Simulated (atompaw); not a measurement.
PBE PAW (atompaw) dataset for Al (Z = 13), scalar-relativistic all-electron reference.

* Element: aluminium (Al)
* Generator: atompaw 4.2.0.5
* Type: PAW
* Functional: PBE
* Relativity: scalar-relativistic
* Frozen core: [Ne]
* Valence charge: 3
* Reference configuration: 3s2 3p0 (charge +1)
* Partial waves: 3s (bound): rc 2.60 bohr; 3s channel at 1.3 Ry: rc 2.60 bohr; 3p (bound, empty): rc 2.60 bohr; 3p channel at 1.1 Ry: rc 2.60 bohr
* Local potential: bessel scheme, radius 2.35 bohr
* Core correction: smooth core density matched at 1.40 bohr
* Augmentation charge: besselshape compensation charge, radius 2.60 bohr; PAW radius 2.60 bohr; waves and projectors: custom polynom vanderbiltortho

All-electron outer shells of the reference configuration (PBE, scalar-relativistic, ld1.x):

```json
{"shell": "3s", "level (eV)": "-14.81", "outermost node (bohr)": "0.80", "outermost maximum (bohr)": "2.01"}
{"shell": "3p", "level (eV)": "-9.05", "outermost node (bohr)": "0.81", "outermost maximum (bohr)": "2.39"}
```

Q: Estimate the cutoffs (Ry, on a coarse ladder) from which the occupation-weighted sum of valence levels, in a spherical-Bessel basis at the reference potential, stays within 10 and 1 mRy of its value at 400 Ry.

A: 6 Ry and 8 Ry.

Q: Does the potential have ghost states?

A: No extra level below or beside the all-electron valence levels (s, p, d, f tested).

Q: Is the overlap operator S = 1 + Σ q|β⟩⟨β| positive definite (Bessel basis up to 400 Ry)?

A: Yes: its lowest eigenvalue is 0.26 (s channel).

Timing: the atompaw run behind this needed 2.2 s of wall time on one thread (processor not recorded).
